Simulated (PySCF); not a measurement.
**How methods differ on the ionisation energy of At**

At [Xe] 4f14 5d10 6s2 6p5 [6p1/2^2 6p3/2^3, M_J = 3/2] → At⁺ [Xe] 4f14 5d10 6s2 6p4 [6p1/2^2 6p3/2^2, M_J = 2], as a difference of total energies. Calculation: PySCF 2.14, in x2c-SVPall-2c with one added diffuse shell each of s, p type (8s12p7d2f, 93 functions); the two-component X2C-1e Hamiltonian. Correlated levels: [Kr] 4d10 4f14 frozen; the 22 highest virtual spinors dropped. "Screened" scales the spin-orbit matrix elements by Boettger's factors to mimic the two-electron term; Breit and QED terms are absent.

```csv
method,ionisation energy (eV),error (eV)
GHF (spin-free),9.024,-0.294
GMP2 (spin-free),9.586,+0.268
GHF (screened spin-orbit),8.325,-0.993
GMP2 (screened spin-orbit),8.928,-0.390
```

Reference: 9.318 eV (measured; NIST Atomic Spectra Database, ionization energies).

The spin-free rows relax to the high-spin LS determinant and lack the spin-orbit shift.

Errors of the correlated levels include the incompleteness of this basis and the frozen core.

The labels give the starting determinants; with spin-orbit coupling the two ends relaxed to ⟨J²⟩ = 3.76, ⟨L²⟩ = 2.28, ⟨S²⟩ = 1.04 and ⟨J²⟩ = 6.01, ⟨L²⟩ = 3.06, ⟨S²⟩ = 1.84.
